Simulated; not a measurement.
Born–Oppenheimer molecular dynamics of F4GeH3N (9 atoms, charge 0, multiplicity 1). It starts at the highest image of a converged band, a first-order saddle point between two minima.

The calculation used RKS PBE/def2-SVP.

```json
{
  "ensemble": "NVE (velocity Verlet)",
  "time step": "0.5 fs",
  "steps asked": "200",
  "starting velocities drawn for": "100 K",
  "seed": "6894"
}
```

Frames 1 fs apart, positions in Å, forces in eV/Å.

Velocities at 75.0 fs (Å/ps):

```
Ge -0.64 0.84 -1.85
F 5.31 -3.70 3.44
F 0.64 1.09 2.63
F 1.46 1.99 -1.33
F -3.14 0.20 1.25
H -4.66 2.65 0.90
N -1.74 -3.26 -0.18
H -3.84 -7.81 8.78
H -1.89 -1.78 13.23
```

```xyz
9
Properties=species:S:1:pos:R:3:forces:R:3 time_fs=75.0 energy_less_start_eV=-0.036 T=140
Ge -0.728 -0.347 -0.217 -0.25 0.60 0.73
F 1.297 -1.489 0.873 -0.03 -0.04 0.02
F -0.375 -1.628 -1.299 0.06 -0.17 -0.32
F -1.488 -0.898 1.256 0.28 0.21 -0.45
F -1.999 0.557 -1.012 0.16 -0.19 0.04
H 1.487 -0.563 0.667 0.05 0.19 0.01
N 0.678 0.862 0.106 0.05 -1.12 -0.49
H 0.421 1.520 0.828 -0.28 0.52 0.65
H 0.938 1.401 -0.726 -0.03 0.00 -0.19
9
Properties=species:S:1:pos:R:3:forces:R:3 time_fs=76.0 energy_less_start_eV=-0.040 T=144
Ge -0.729 -0.346 -0.219 -0.31 0.61 0.76
F 1.302 -1.492 0.876 0.00 0.17 -0.03
F -0.374 -1.627 -1.297 0.08 -0.22 -0.37
F -1.487 -0.896 1.254 0.27 0.20 -0.42
F -2.002 0.557 -1.011 0.17 -0.19 0.03
H 1.482 -0.560 0.668 0.02 -0.01 0.04
N 0.676 0.859 0.106 -0.12 -1.04 0.11
H 0.416 1.514 0.840 -0.18 0.28 0.38
H 0.936 1.400 -0.715 0.07 0.21 -0.50
9
Properties=species:S:1:pos:R:3:forces:R:3 time_fs=77.0 energy_less_start_eV=-0.041 T=145
Ge -0.730 -0.346 -0.221 -0.36 0.61 0.76
F 1.308 -1.496 0.879 0.03 0.37 -0.07
F -0.373 -1.626 -1.294 0.09 -0.27 -0.42
F -1.485 -0.894 1.252 0.26 0.19 -0.39
F -2.005 0.557 -1.010 0.17 -0.19 0.02
H 1.478 -0.556 0.670 0.00 -0.19 0.08
N 0.674 0.854 0.106 -0.27 -0.73 0.67
H 0.409 1.511 0.855 -0.02 -0.07 -0.04
H 0.934 1.400 -0.707 0.11 0.30 -0.61
9
Properties=species:S:1:pos:R:3:forces:R:3 time_fs=78.0 energy_less_start_eV=-0.039 T=143
Ge -0.730 -0.345 -0.223 -0.41 0.60 0.76
F 1.313 -1.500 0.883 0.04 0.49 -0.10
F -0.373 -1.625 -1.292 0.09 -0.32 -0.46
F -1.483 -0.892 1.250 0.24 0.17 -0.35
F -2.008 0.557 -1.008 0.17 -0.18 0.01
H 1.474 -0.555 0.672 -0.01 -0.31 0.10
N 0.672 0.849 0.106 -0.31 -0.31 0.93
H 0.403 1.508 0.870 0.12 -0.37 -0.42
H 0.934 1.403 -0.706 0.06 0.22 -0.47
9
Properties=species:S:1:pos:R:3:forces:R:3 time_fs=79.0 energy_less_start_eV=-0.037 T=142
Ge -0.731 -0.343 -0.224 -0.45 0.59 0.73
F 1.318 -1.503 0.886 0.03 0.51 -0.09
F -0.372 -1.625 -1.290 0.10 -0.35 -0.49
F -1.481 -0.889 1.248 0.21 0.15 -0.30
F -2.011 0.557 -1.007 0.17 -0.18 0.00
H 1.470 -0.556 0.675 0.02 -0.33 0.10
N 0.670 0.844 0.107 -0.23 0.09 0.82
H 0.397 1.501 0.881 0.20 -0.50 -0.63
H 0.934 1.408 -0.709 -0.04 0.02 -0.13
9
Properties=species:S:1:pos:R:3:forces:R:3 time_fs=80.0 energy_less_start_eV=-0.039 T=143
Ge -0.732 -0.342 -0.225 -0.49 0.58 0.68
F 1.323 -1.506 0.889 0.01 0.41 -0.07
F -0.371 -1.624 -1.289 0.10 -0.37 -0.52
F -1.479 -0.887 1.246 0.19 0.13 -0.24
F -2.014 0.557 -1.006 0.16 -0.17 -0.01
H 1.465 -0.561 0.679 0.06 -0.25 0.07
N 0.668 0.839 0.108 -0.07 0.35 0.47
H 0.393 1.489 0.886 0.20 -0.45 -0.61
H 0.934 1.414 -0.713 -0.16 -0.22 0.22
9
Properties=species:S:1:pos:R:3:forces:R:3 time_fs=81.0 energy_less_start_eV=-0.042 T=146
Ge -0.733 -0.341 -0.227 -0.51 0.56 0.63
F 1.329 -1.508 0.893 -0.02 0.22 -0.02
F -0.370 -1.624 -1.287 0.10 -0.39 -0.53
F -1.477 -0.885 1.244 0.16 0.10 -0.18
F -2.017 0.557 -1.005 0.16 -0.16 -0.03
H 1.462 -0.568 0.684 0.11 -0.08 0.03
N 0.665 0.835 0.110 0.11 0.36 0.00
H 0.390 1.473 0.885 0.13 -0.23 -0.37
H 0.933 1.417 -0.715 -0.23 -0.38 0.47
9
Properties=species:S:1:pos:R:3:forces:R:3 time_fs=82.0 energy_less_start_eV=-0.043 T=148
Ge -0.734 -0.340 -0.228 -0.52 0.53 0.56
F 1.334 -1.511 0.896 -0.05 0.00 0.04
F -0.369 -1.624 -1.286 0.10 -0.39 -0.53
F -1.475 -0.882 1.242 0.12 0.07 -0.11
F -2.019 0.556 -1.003 0.14 -0.15 -0.04
H 1.459 -0.576 0.689 0.16 0.12 -0.02
N 0.663 0.830 0.112 0.26 0.14 -0.43
H 0.390 1.455 0.881 0.01 0.11 0.02
H 0.929 1.417 -0.712 -0.23 -0.42 0.52
9
Properties=species:S:1:pos:R:3:forces:R:3 time_fs=83.0 energy_less_start_eV=-0.042 T=146
Ge -0.735 -0.338 -0.229 -0.52 0.47 0.48
F 1.339 -1.514 0.899 -0.07 -0.18 0.08
F -0.368 -1.624 -1.285 0.10 -0.38 -0.52
F -1.473 -0.879 1.239 0.09 0.04 -0.04
F -2.022 0.556 -1.002 0.13 -0.14 -0.06
H 1.458 -0.582 0.693 0.19 0.28 -0.06
N 0.661 0.826 0.113 0.35 -0.21 -0.67
H 0.389 1.438 0.877 -0.11 0.43 0.42
H 0.923 1.413 -0.705 -0.16 -0.31 0.37
9
Properties=species:S:1:pos:R:3:forces:R:3 time_fs=84.0 energy_less_start_eV=-0.040 T=144
Ge -0.736 -0.337 -0.230 -0.51 0.40 0.40
F 1.345 -1.516 0.903 -0.07 -0.24 0.10
F -0.367 -1.624 -1.285 0.09 -0.36 -0.51
F -1.470 -0.877 1.237 0.05 0.01 0.04
F -2.024 0.555 -1.001 0.12 -0.12 -0.08
H 1.459 -0.586 0.698 0.20 0.32 -0.08
N 0.659 0.821 0.114 0.33 -0.53 -0.55
H 0.387 1.425 0.877 -0.17 0.60 0.63
H 0.916 1.406 -0.694 -0.04 -0.08 0.05
9
Properties=species:S:1:pos:R:3:forces:R:3 time_fs=85.0 energy_less_start_eV=-0.040 T=145
Ge -0.737 -0.335 -0.231 -0.50 0.31 0.32
F 1.350 -1.519 0.906 -0.06 -0.17 0.09
F -0.366 -1.625 -1.284 0.08 -0.33 -0.49
F -1.468 -0.874 1.234 0.01 -0.02 0.12
F -2.026 0.555 -1.000 0.10 -0.10 -0.10
H 1.462 -0.587 0.701 0.18 0.24 -0.07
N 0.657 0.816 0.115 0.21 -0.65 -0.07
H 0.383 1.417 0.882 -0.12 0.52 0.54
H 0.908 1.398 -0.683 0.10 0.20 -0.33
9
Properties=species:S:1:pos:R:3:forces:R:3 time_fs=86.0 energy_less_start_eV=-0.041 T=146
Ge -0.739 -0.334 -0.232 -0.48 0.21 0.23
F 1.355 -1.522 0.909 -0.03 0.01 0.05
F -0.365 -1.625 -1.284 0.06 -0.29 -0.46
F -1.466 -0.872 1.232 -0.03 -0.06 0.20
F -2.029 0.554 -0.999 0.09 -0.08 -0.12
H 1.466 -0.586 0.704 0.14 0.05 -0.04
N 0.655 0.811 0.115 0.06 -0.51 0.53
H 0.379 1.415 0.893 0.00 0.25 0.20
H 0.901 1.392 -0.675 0.20 0.41 -0.59
```

Of the whole run (100 fs, mean temperature of the second half 133 K): The conserved energy stayed within 0.049 meV per atom of its start (net change 0.031 meV per atom), so the integration is sound. The kinetic energy rose, since the run started high on the potential surface and went downhill. It ends in pieces (F3GeH2N + FH), so much of that is their flight and rotation, not heat. A run of 0.1 ps of so small a system gives no equilibrium averages. The orbitals stay closed-shell, which can raise the energy where a bond breaks towards radicals; this wasn't checked here.

Run time: 7.8 min on 2 threads of Intel(R) Xeon(R) Platinum 8175M CPU @ 2.50GHz (Skylake/Cascade Lake), on a shared host, peak memory 0.18 GiB.
